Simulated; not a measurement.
Reactions of C$_{2}$H$_{6}$N$_{2}$O, SMILES `CN=C(N)O`.

Calculated with an electronic-structure code (gas phase, PBE0-D4/def2-TZVP geometries, no zero-point term in ΔE). CCSD(T)/CBS adds triple-zeta CCSD(T) − MP2 to the extrapolated MP2 energy (def2 sets, frozen cores). This one scheme is used for every species, atoms too. Double bonds are as drawn, so ΔE can hold a change between cis and trans. Functionals use def2-TZVPP. No spin–orbit coupling; open shells (•) take unrestricted orbitals. Spin–orbit coupling would lower the free atoms: a little for C, O. def2 core potentials past Kr. Bonds to W are less sure, by a few kJ/mol each and by 10 to 20 or more in all where they break to atoms, as the def2 sets lack core-valence functions. One conformer a species, not always the lowest.

```
                                                                          reaction  PBE-D4 (kJ/mol)  r2SCAN-D4 (kJ/mol)
`C/N=C(\N)O` + `[NH2][W]([OH])(=[S])=[S]` → `C[O][W]([NH2])(=[S])=[S]` + `N=C(N)O`               24                  23
                                               `C/N=C(\N)O` + H₂ → `C/N=C\N` + H₂O              -22                 -18
                             `C/N=C(\N)O` + `CO[SiH2]P` → `CCO[SiH2]P` + `N=C(N)O`              -27                 -31
                                                          `C/N=C(\N)O` → `NC1NCO1`              134                 142
                                             `C/N=C(\N)O` + H₂O → `CN=C(O)O` + NH₃               17                  16
                                                         `C/N=C(\N)O` → `NC(N)=CO`               77                  84
                                            `C/N=C(\N)O` → 2 C• + 6 H• + 2 N• + O•             4458                4298
                                       `C/N=C(\N)O` + `C=N` → `C=N/C(O)=N\C` + NH₃                7                  10
                                                           `C/N=C(\N)O` → `N=COCN`               81                  85
                                                         `C/N=C(\N)O` → `CNC(N)=O`              -64                 -66
```

**Question.** Give the CCSD(T)/CBS values in the same order. (Estimate.)

**Answer.** Computed: 25, -35, -32, 128, 22, 73, 4288, 7, 78, -62 kJ/mol.

Largest T1 diagnostic: 0.022, for `[NH2][W]([OH])(=[S])=[S]`.

Wall times of runs on species here (2 to 14 atoms): PBE-D4/def2-TZVPP single point (17 runs), 0.1 to 3.3 s each; PBE0-D4/def2-TZVPP single point (17 runs), 0.05 to 4.3 s each; r2SCAN-D4/def2-TZVPP single point (17 runs), 0.2 to 7.5 s each; PBE0-D4/def2-TZVP relaxation (17 runs), 0.15 s to 1.7 min each; PBE0-D4/def2-TZVP vibrational analysis (10 runs), 0.15 s to 3.5 min each; CCSD(T)/def2-TZVPP single point (17 runs), 0.1 s to 10 min each. They ran on 2 to 8 threads of various AMD EPYC, Arm Neoverse and Intel Xeon processors (where recorded). Some hosts were shared with other jobs. The program was a development build.
